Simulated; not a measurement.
`CN[SiH2][AlH2]` + NH₃ → `CN[SiH2]N` + `[AlH3]`  (cleavage of the Si–Al bond)

Computed with an electronic-structure code on PBE0-D4/def2-TZVP structures; ΔE is electronic, products minus reactants. CBS: MP2 limit from def2 TZ/QZ plus the TZ coupled-cluster correction, frozen cores. This one scheme is used for every species. DFT in def2-TZVPP. One conformer a species, not always the lowest.

`CN[SiH2][AlH2]`:

Cartesian coordinates in Å:
```
C 0.007 1.206 1.379
N -1.012 0.599 0.549
Si -0.622 -0.045 -1.012
Al 1.142 -1.782 -1.094
H -0.447 1.798 2.178
H 0.606 1.895 0.777
H 0.698 0.486 1.842
H -1.707 0.098 1.080
H -0.220 1.096 -1.892
H -1.893 -0.606 -1.561
H 1.673 -2.355 -2.484
H 1.776 -2.390 0.237
```

NH₃:

Cartesian coordinates in Å:
```
N -0.234 0.122 0.099
H 0.452 0.807 -0.192
H 0.208 -0.464 0.797
H -0.426 -0.466 -0.704
```

`CN[SiH2]N`:

```xyz
12

C    -0.874    1.479   -0.885
N    -0.290    0.696    0.179
Si    0.678   -0.697   -0.032
N     0.534   -1.666    1.371
H    -1.871    1.841   -0.612
H    -0.989    0.854   -1.774
H    -0.268    2.348   -1.173
H    -0.221    1.185    1.058
H     2.154   -0.496   -0.161
H     0.190   -1.273   -1.321
H     1.309   -2.224    1.686
H    -0.351   -2.046    1.665
```

`[AlH3]`:

Z-matrix (Å, degrees):
```
Al
H 1 1.586
H 1 1.586 2 120.0
H 1 1.586 2 120.0 3 -179.9
```

CCSD(T)/CBS gives -70.9 kJ/mol.

(1) Another level gave -57.6 kJ/mol. Which?
A. PBE0-D4/def2-TZVPP
B. HF/def2-TZVPP
C. CCSD/def2-TZVPP
D. ωB97M-V/def2-TZVPP

Largest T1 diagnostic among the species: 0.011.

## Answers

(1) A. PBE0-D4 -57.6, HF/def2-TZVPP -89.1, CCSD/def2-TZVPP -72.9, ωB97M-V -78.6 kJ/mol.

In def2-TZVPP, CCSD(T) changes the Hartree–Fock value by +18.8 kJ/mol (the triples alone add +2.6 kJ/mol) and MP2 changes it by +9.3 kJ/mol. From PBE to PBE0 (25 % exact exchange), in def2-TZVPP and without D4, ΔE moves by −7.7 kJ/mol.

CCSD(T)/CBS has its own doubt, a few kJ/mol and more with outer-core shells, so smaller differences from it don't rank the levels.

Wall times of runs on species here (4 to 12 atoms): PBE0-D4/def2-TZVPP single point (4 runs), 0.35 to 2.8 s each; B97M-V/def2-TZVPP single point (3 runs), 1 to 5.5 s each; wB97M-V/def2-TZVPP single point (4 runs), 1.4 to 12 s each; PBE0-D4/def2-TZVP vibrational analysis (3 runs), 6 to 99 s each; PBE0-D4/def2-TZVP relaxation (4 runs), 1.1 to 45 s each; CCSD(T)/def2-TZVPP single point (4 runs), 0.85 s to 1.7 min each. They ran on 2 to 4 threads of various AMD EPYC and Arm Neoverse processors (where recorded). Some hosts were shared, so the times are rough. The program was a development build.
